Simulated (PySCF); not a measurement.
BF2, charge +1, quintet, at a GFN2-xTB geometry of the parent state (a state made from the parent by changing its charge; the spin is typed, not shown lowest); PySCF with HF/3-21G.

PySCF was given this input:
```python
from pyscf import gto, scf

mol = gto.Mole()
mol.atom = '''
    F    -0.00000000   -0.00000000   -1.21895791
    B     0.00000000    0.00000000    0.00000000
    F     0.00000000    0.00000000    1.21895791
'''
mol.basis = '3-21g'
mol.charge = 1
mol.spin = 4
mol.verbose = 3
mol.build()

mf = scf.UHF(mol)
mf.kernel()
```

Task: Write the output that PySCF gives for this input, abridged.

Result: 
```
converged SCF energy = -221.156300283219  <S^2> = 6.0568622  2S+1 = 5.0226934
```
